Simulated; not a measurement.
Results of a calculation; reference values are marked as such.
Cs+, configuration [Kr] 4d9.5 5s2 5p6 6p0.5 (fractional occupations, a model configuration). Code: a radial shooting solver on a logarithmic mesh with Libxc functionals. Model: Dirac Kohn-Sham, BP86, spin-unpolarised, spherical densities, point nucleus; open shells fill j = l - 1/2 first.

Unscreened Slater integrals over Kohn-Sham orbitals (eV). Large and small components are both included. Empty in this configuration: 6p3/2.

\begin{tabular}{lr}
integral & value \\ \hline
F0(6p1/2,6p1/2) & 4.2840 \\
F0(6p1/2,5p3/2) & 5.3915 \\
G2(6p1/2,5p3/2) & 0.29851 \\
F0(6p1/2,5p1/2) & 5.4116 \\
G0(6p1/2,5p1/2) & 0.22156 \\
F0(6p1/2,5s1/2) & 5.4689 \\
G1(6p1/2,5s1/2) & 0.34572 \\
F0(6p1/2,6p3/2) & 4.2150 \\
G2(6p1/2,6p3/2) & 2.3169 \\
F0(5p3/2,5p3/2) & 12.106 \\
F2(5p3/2,5p3/2) & 6.5145 \\
F0(5p3/2,5p1/2) & 12.358 \\
G2(5p3/2,5p1/2) & 6.6162 \\
F0(5p3/2,5s1/2) & 13.074 \\
G1(5p3/2,5s1/2) & 8.5978 \\
F0(5p3/2,6p3/2) & 5.2316 \\
F2(5p3/2,6p3/2) & 1.1528 \\
G0(5p3/2,6p3/2) & 0.21837 \\
G2(5p3/2,6p3/2) & 0.29103 \\
F0(5p1/2,5p1/2) & 12.632 \\
F0(5p1/2,5s1/2) & 13.414 \\
G1(5p1/2,5s1/2) & 9.0971 \\
F0(5p1/2,6p3/2) & 5.2507 \\
G2(5p1/2,6p3/2) & 0.29328 \\
F0(5s1/2,5s1/2) & 14.396 \\
F0(5s1/2,6p3/2) & 5.3051 \\
G1(5s1/2,6p3/2) & 0.36467 \\
F0(6p3/2,6p3/2) & 4.1509 \\
F2(6p3/2,6p3/2) & 2.2949 \\
\end{tabular}

Cost: the calculation behind this took 0.16 s on one thread (processor not recorded).
